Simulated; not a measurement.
The argon ion Ar2+, 16 electrons, occupied as [He] 2s2 2p5.75 3s2 3p4.25 (fractional occupations, a model configuration). Method: scalar-relativistic Kohn-Sham, exchange-only PBE, spin-polarised, spherical densities, finite nucleus; open shells are filled with parallel spins first; Fermi nuclear charge, rms radius 3.4274 fm; computed with a radial shooting solver on a logarithmic mesh with Libxc functionals.

X-ray form factor f0, the Fourier transform of the density (f0(0) = 16):

| sin(theta)/lambda (1/angstrom) | f0 (electrons) |
|---|---|
| 0.05 | 15.713 |
| 0.1 | 14.918 |
| 0.15 | 13.782 |
| 0.2 | 12.506 |
| 0.25 | 11.263 |
| 0.3 | 10.161 |
| 0.4 | 8.510 |
| 0.5 | 7.458 |
| 0.6 | 6.725 |
| 0.8 | 5.521 |
| 1 | 4.397 |
| 1.25 | 3.229 |
| 1.5 | 2.423 |
| 2 | 1.617 |

Time and hardware: the run behind this needed 0.12 s on one thread (processor not recorded).
